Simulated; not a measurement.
Relaxations of different proposals for one formula. C2H5Ga2. Multiplicity 2 throughout.

A. [H]/[C]=[CH]\[GaH][GaH2]
B. C=[C]([GaH])[GaH2]
C. [CH]=[C]([GaH2])[GaH2]

Task: Which start leads to the lowest structure found with B3LYP (VWN5)-D3(BJ)/def2-TZVP, unrestricted?

Result: B (final structure: same bonds; C1).

```
   first stationary point  final structure  point group  ΔE (kcal/mol)
-  ----------------------  ---------------  -----------  -------------
A                 minimum       same bonds           Cs           17.2
B                 minimum       same bonds           C1            0.0
C                 minimum       same bonds           Cs           22.7
```

ΔE is the electronic energy of the final structure above the lowest one found. Bonds are judged by distance (1.2 times the sum of covalent radii, 1.32 for bridging hydrogen, 1.5 where pieces are held stiffly; atoms across a flat four-ring of two O, N, S or halogen bridges, and doubly bridged s-block atoms, are not joined). These are local relaxations, not a global search. Each isomer stands in the conformation that its start led to.
